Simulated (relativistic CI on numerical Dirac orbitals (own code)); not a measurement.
Calculated levels, Mt45+

Method of calculation: Dirac-Coulomb-Breit CI, KLI orbitals optimised for each configuration, model QED (radiative potential, 1s self-energy scaled to tabulated hydrogen-like ionisation energies), unscaled Slater integrals (own radial code, finite nucleus).

Configuration list (outside the closed core [Kr] 4d10): 4f¹⁴5s²5p², 4f¹⁴5s5p³, 4f¹⁴5s²5p5d, 4f¹⁴5p⁴, 4f¹⁴5s²5d², 4f¹⁴5s²5p5f, 4f¹⁴5s5p²5d, 4f¹⁴5s²5p5g, 4f¹⁴5s²5f², 4f¹⁴5s5p²5f, 4f¹⁴5p²5d², 4f¹²5s²5p⁴, 4f¹⁴5s²5d5f, 4f¹⁴5s5p²5g, 4f¹⁴5p³5d, 4f¹⁴5s5p5d². Levels of other configurations are missing.

The lowest level is 4f¹⁴5s²5p² ³P0, with 68 % of that term; Hund's rules for 4f¹⁴5s²5p² give ³P with J = 0, in agreement.

| No. | Configuration | Term | J | E (10³ cm⁻¹) | % | Next component (%) | Lifetime (s) | jj configuration (%) |
| --- | --- | --- | --- | --- | --- | --- | --- | --- |
| 1 | 4f¹⁴5s²5p² | ³P | 0 | 0.0 | 68 | 32 ¹S |  | 5p1/2^2 (100) |
| 2 | 4f¹⁴5s²5p² | ³P | 1 | 1774.1 | 100 |  | 1.72e-08 | 5p1/2 5p3/2 (100) |
| 3 | 4f¹⁴5s²5p² | ¹D | 2 | 1802.1 | 65 | 34 ³P | 5.25e-08 | 5p1/2 5p3/2 (100) |
| 4 | 4f¹⁴5s5p³ | ³P° | 2 | 2622.8 | 48 | 25 ⁵S° | 2.03e-11 | 5s 5p3/2 (98) |
| 5 | 4f¹⁴5s5p³ | ³D° | 1 | 2723.8 | 30 | 29 ¹P° | 4.29e-13 | 5s 5p3/2 (96) |
| 6 | 4f¹⁴5s²5p5d | ³F° | 2 | 3062.5 | 75 | 20 ¹D° | 1.90e-11 | 5p1/2 5d3/2 (99) |
| 7 | 4f¹⁴5s²5p5d | ³D° | 1 | 3183.2 | 50 | 30 ¹P° | 1.31e-13 | 5p1/2 5d3/2 (97) |
| 8 | 4f¹⁴5s²5p5d | ³P° | 2 | 3439.4 | 47 | 34 ³D° | 1.02e-12 | 5p1/2 5d5/2 (98) |
| 9 | 4f¹⁴5s²5p5d | ³F° | 3 | 3444.0 | 49 | 29 ¹F° | 1.32e-12 | 5p1/2 5d5/2 (99) |
| 10 | 4f¹⁴5s²5p² | ³P | 2 | 3599.4 | 65 | 34 ¹D | 2.40e-09 | 5p3/2^2 (99) |
| 11 | 4f¹⁴5s²5p² | ¹S | 0 | 3663.5 | 67 | 32 ³P | 2.19e-09 | 5p3/2^2 (99) |
| 12 | 4f¹⁴5s5p²5d | ³D | 1 | 3923.7 | 46 | 36 ⁵F | 7.83e-12 | 5s 5p1/2^2 5d3/2 (99) |
| 13 | 4f¹⁴5s5p²5d | ³D | 2 | 3949.8 | 30 | 17 ⁵F | 7.70e-12 | 5s 5p1/2^2 5d3/2 (98) |
| 14 | 4f¹⁴5s5p²5d | ³D | 3 | 4282.7 | 37 | 18 ⁵D | 1.25e-12 | 5s 5p1/2^2 5d5/2 (98) |
| 15 | 4f¹⁴5s5p²5d | ³F | 2 | 4335.2 | 27 | 25 ³D | 1.20e-12 | 5s 5p1/2^2 5d5/2 (98) |
| 16 | 4f¹⁴5s5p³ | ³D° | 2 | 4358.9 | 50 | 47 ⁵S° | 1.09e-12 | 5s 5p1/2 5p3/2^2 (98) |
| 17 | 4f¹⁴5s5p³ | ³D° | 3 | 4426.5 | 98 | 1 4f¹⁴5s²5p5d ³F° | 1.29e-12 | 5s 5p1/2 5p3/2^2 (98) |
| 18 | 4f¹⁴5s5p³ | ³P° | 0 | 4462.4 | 97 | 3 4f¹⁴5s²5p5d ³P° | 6.14e-13 | 5s 5p1/2 5p3/2^2 (97) |
| 19 | 4f¹⁴5s5p³ | ³P° | 1 | 4522.2 | 36 | 24 ³S° | 3.24e-13 | 5s 5p1/2 5p3/2^2 (97) |
| 20 | 4f¹⁴5s5p³ | ¹D° | 2 | 4528.1 | 73 | 15 ³D° | 2.51e-13 | 5s 5p1/2 5p3/2^2 (95) |
| 21 | 4f¹⁴5s5p³ | ³S° | 1 | 4535.8 | 30 | 30 ³P° | 2.30e-13 | 5s 5p1/2 5p3/2^2 (99) |
| 22 | 4f¹⁴5s²5p5d | ³D° | 2 | 4939.0 | 50 | 22 ¹D° | 1.55e-13 | 5p3/2 5d3/2 (95) |
| 23 | 4f¹⁴5s²5p5d | ³P° | 0 | 4953.1 | 97 | 3 4f¹⁴5s5p³ ³P° | 1.83e-13 | 5p3/2 5d3/2 (97) |
| 24 | 4f¹⁴5s²5p5d | ³F° | 3 | 4955.0 | 49 | 35 ¹F° | 2.03e-13 | 5p3/2 5d3/2 (97) |
| 25 | 4f¹⁴5s²5p5d | ³P° | 1 | 4955.9 | 56 | 37 ³D° | 1.78e-13 | 5p3/2 5d3/2 (97) |
| 26 | 4f¹⁴5s²5p5f | ³G | 3 | 5003.2 | 72 | 19 ¹F | 8.28e-13 | 5p1/2 5f5/2 (99) |
| 27 | 4f¹⁴5s²5p5f | ³F | 2 | 5048.5 | 46 | 31 ¹D | 8.21e-13 | 5p1/2 5f5/2 (98) |
| 28 | 4f¹⁴5s²5p5f | ³G | 4 | 5120.5 | 43 | 31 ¹G | 1.19e-12 | 5p1/2 5f7/2 (99) |
| 29 | 4f¹⁴5s²5p5f | ³D | 3 | 5121.0 | 53 | 29 ³F | 9.71e-13 | 5p1/2 5f7/2 (98) |
| 30 | 4f¹⁴5s²5p5d | ³F° | 4 | 5181.4 | 99 |  | 4.72e-09 | 5p3/2 5d5/2 (99) |

Energies count from the lowest computed level; ° marks odd parity; lifetimes are radiative, by E1, M1, E2, M2 decay to levels of this space only. Filled j subshells are mostly left out of the jj labels.

The mean weight of the leading LS term, summed over parents, in these 30 levels is 58 %, and that of the leading jj configuration (from the same eigenvectors) 98 %, so jj coupling describes them better and the LS labels are nominal.

At this charge energies of transitions that change n are usually good to better than 1 %, and those within a shell (Δn = 0) to a few per cent.

LS names give the leading component of a level, which can be under half, so a name can repeat, a term be missing and a line seem to break the LS rules.

Timing: the run behind this needed 2.2 s on one thread (processor not recorded).
